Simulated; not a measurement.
Species: Pu. Configuration: [Rn] 5f6 6d1 7s1 (not the ground configuration). All-electron calculation, scalar-relativistic Kohn-Sham, PBEsol, spin-unpolarised, spherical densities, finite nucleus; Fermi nuclear charge, rms radius 5.8948 fm. Program: a radial shooting solver on a logarithmic mesh with Libxc functionals.

Normalised radial functions P(r) = r R(r), r in bohr:

```
   r/bohr * 7s, o 6d (the largest magnitude, 0.551, reaches the edge; | marks zero, & curves that meet)
 0.000626                             o*
0.0007346                             o*
 0.000869                             o*
  0.00102                             o*
 0.001197                             o*
 0.001404                             o*
 0.001661                             o*
 0.001949                             o*
 0.002288                             o *
 0.002685                             o *
 0.003176                             o *
 0.003727                             o *
 0.004373                             o *
 0.005132                             o *
 0.006071                             o *
 0.007124                             o *
 0.008361                             o *
 0.009811                             o*
  0.01161                             o*
  0.01362                             &
  0.01598                             &
  0.01876                            *|o
  0.02201                           * |o
  0.02604                           * |o
  0.03056                          *  |o
  0.03586                          *  | o
  0.04208                          *  |  o
  0.04978                           * |  o
  0.05841                             *   o
  0.06855                             |*   o
  0.08044                             |  * o
  0.09516                             |   *o
   0.1117                             |   &
    0.131                             | o*
   0.1538                             &
   0.1819                          &  |
   0.2135                        &    |
   0.2505                      o*     |
    0.294                       o *   |
   0.3478                         o   *
   0.4081                             |o   *
   0.4789                             |    o  *
    0.562                             |      * o
   0.6595                             |   *      o
   0.7802                          *  |        o
   0.9156                    *        |    o
    1.074                 *         o |
    1.261                 *  o        |
    1.492             o         *     |
     1.75        o                    | *
    2.054     o                       |          *
     2.41   o                         |                  *
    2.851    o                        |                        *
    3.346     o                       |                          *
    3.927        o                    |                         *
    4.608          o                  |                      *
    5.451              o              |                 *
    6.397                 o           |            *
    7.507                    o        |       *
    8.809                       o     |    *
    10.42                         o   | *
    12.23                           o |*
    14.35                            o*
```

7s: eigenvalue -3.698 eV, 6 radial nodes at r = 0.0148, 0.0611, 0.157, 0.344, 0.728, 1.70 bohr, <r> = 4.18 bohr, 90 % of the charge inside 6.19 bohr. 6d: eigenvalue -1.115 eV, 3 radial nodes at r = 0.150, 0.400, 1.03 bohr, <r> = 3.87 bohr, 90 % of the charge inside 6.48 bohr.

Cost: the run behind this needed 0.22 s of wall time on one thread (processor not recorded).
